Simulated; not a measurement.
Question: Species: Md73+. Configuration: [Ar] 3d10. Method: non-relativistic Kohn-Sham, LB94 model potential, spin-polarised, spherical densities, point nucleus; relativity is left out, which matters for an element this heavy; computed with a radial shooting solver on a logarithmic mesh with Libxc functionals. Some entries of the table are withheld. Estimate them.

orbital,occ.,eigenvalue (hartree),<r> (bohr),r(max) (bohr)
1s,2,-4675.633,0.01495,0.009937
2s,2,-974.8270,0.06216,0.05352
2p,6,-952.8156,0.05233,0.04135
3s,2,-376.1390,0.1503,0.1421
3p,6,-365.6068,(1),0.1327
3d,10,-346.4575,0.1221,(2)

Answer: 
(1) 3p <r> (bohr): 0.1418
(2) 3d r(max) (bohr): 0.1025

Cost: the run behind this needed 0.11 s of wall time on one thread (processor not recorded).
